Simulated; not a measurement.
Reactions of CH₅NOSeSi, SMILES `N[SiH2]C(=O)[SeH]`.

Calculated with an electronic-structure code (gas phase, PBE0-D4/def2-TZVP geometries, no zero-point term in ΔE). CCSD(T)/CBS is the MP2 limit (def2-TZVPP, def2-QZVPP) plus CCSD(T) − MP2 in def2-TZVPP, frozen cores. This one scheme is used for every species. For Ga, Ge, Se outer-core shells are correlated without core-valence functions, which leaves a few kJ/mol of doubt a bond. Scalar relativity is left out up to krypton. Each species was taken in one conformer, which may not be the lowest.

```csv
reaction,CCSD(T)/CBS(def2) (kJ/mol)
`N[SiH2]C(=O)[SeH]` + `N[SiH](O)O` → `N[SiH2]O[SiH](N)O` + `O=C[SeH]`,?
`N[SiH2]C(=O)[SeH]` + `N[SiH](N)F` → `N[SiH2]N[SiH](N)F` + `O=C[SeH]`,?
`N[SiH2]C(=O)[SeH]` + trifluoromethane → `FC(F)(F)[SeH]` + `N[SiH2]C=O`,86
`N[SiH2]C(=O)[SeH]` + `[CH3][GeH3]` → `[CH3][GeH2][SeH]` + `N[SiH2]C=O`,-44
`N[SiH2]C(=O)[SeH]` + `[OH][GaH2]` → `[OH][GaH][SeH]` + `N[SiH2]C=O`,-93
`N[SiH2]C(=O)[SeH]` + `[F][GaH][F]` → `[F][Ga]([F])[SeH]` + `N[SiH2]C=O`,-77
`N[SiH2]C(=O)[SeH]` + H₂S → `O=C(S)[SeH]` + `N[SiH3]`,27
`N[SiH2]C(=O)[SeH]` + `C#CC` → `C#CC[SeH]` + `N[SiH2]C=O`,?
`N[SiH2]C(=O)[SeH]` + `N[SiH](F)S` → `N[SiH2]S[SiH](N)F` + `O=C[SeH]`,-69
```

Problem. Fill in the missing values. (Best estimate.)

Solution. The program gave: `N[SiH2]C(=O)[SeH]` + `N[SiH](O)O` → `N[SiH2]O[SiH](N)O` + `O=C[SeH]`: -123.5 kJ/mol; `N[SiH2]C(=O)[SeH]` + `N[SiH](N)F` → `N[SiH2]N[SiH](N)F` + `O=C[SeH]`: -66.8 kJ/mol; `N[SiH2]C(=O)[SeH]` + `C#CC` → `C#CC[SeH]` + `N[SiH2]C=O`: +74.3 kJ/mol.

Largest T1 diagnostic: 0.015, for `[OH][GaH2]`.

Wall-clock times of runs on species here (3 to 14 atoms): PBE0-D4/def2-TZVPP single point (22 runs), 0.25 to 6.5 s each on 2 to 4 threads, plus one NVIDIA H100 GPU for 3 of the runs; PBE0-D4/def2-TZVP vibrational analysis (18 runs), 2.9 s to 2.5 min each on 2 to 4 threads. They ran on various AMD EPYC, Arm Neoverse and Intel Xeon processors (where recorded). Some hosts and some GPUs were shared, and the program was a development build.
